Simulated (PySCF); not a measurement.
Structure with atom numbers: `[SiH3:1][NH:2][SiH2:3][C:4]([Cl:5])([Cl:6])[Cl:7]`. Hydrogens are named by the atom that carries them.

GIAO PBE0/pcSseg-1 shifts (PySCF, gas phase, non-relativistic, equivalent atoms averaged), each against references optimised in the same way as the molecule (TMS, NH3, HCl).

On the GFN2-xTB geometry: Si3 -21.3, Si1 -55.6, N2 -0.7, C4 111.5, Cl5/Cl6/Cl7 413, H(Si3) 4.85, H(Si1) 4.83, H(N2) 0.13 ppm.

Q: What changes on the PBE0-D3(BJ)/def2-SVP geometry?

A: 
```csv
atoms,δ (ppm),change
Si3,-22.8,-1.5
Si1,-47.0,+8.6
N2,15.7,+16.4
C4,113.3,+1.8
Cl5/Cl6/Cl7,393,-20
H(Si3),4.56,-0.29
H(Si1),4.80,-0.03
H(N2),0.53,+0.40
```

Bonds between heavy atoms that differ most (equivalent bonds averaged): Si3–C4 1.937 → 1.924 Å, N2–Si3 1.711 → 1.723 Å, C4–Cl5 1.772 → 1.781 Å, Si1–N2 1.747 → 1.751 Å. Mean change of bonds to hydrogen: Si–H +0.030 Å, N–H +0.009 Å. The two structures also differ in conformation, which adds to the changes.

Run times: of two timed runs behind this (PBE0/pcSseg-1 NMR shielding; inputs of 13 atoms), the shorter took 52 s of wall time and the longer 83 s, on one thread of Arm Neoverse N1 or Intel Xeon at 2.5 GHz. The hosts were shared with other jobs.
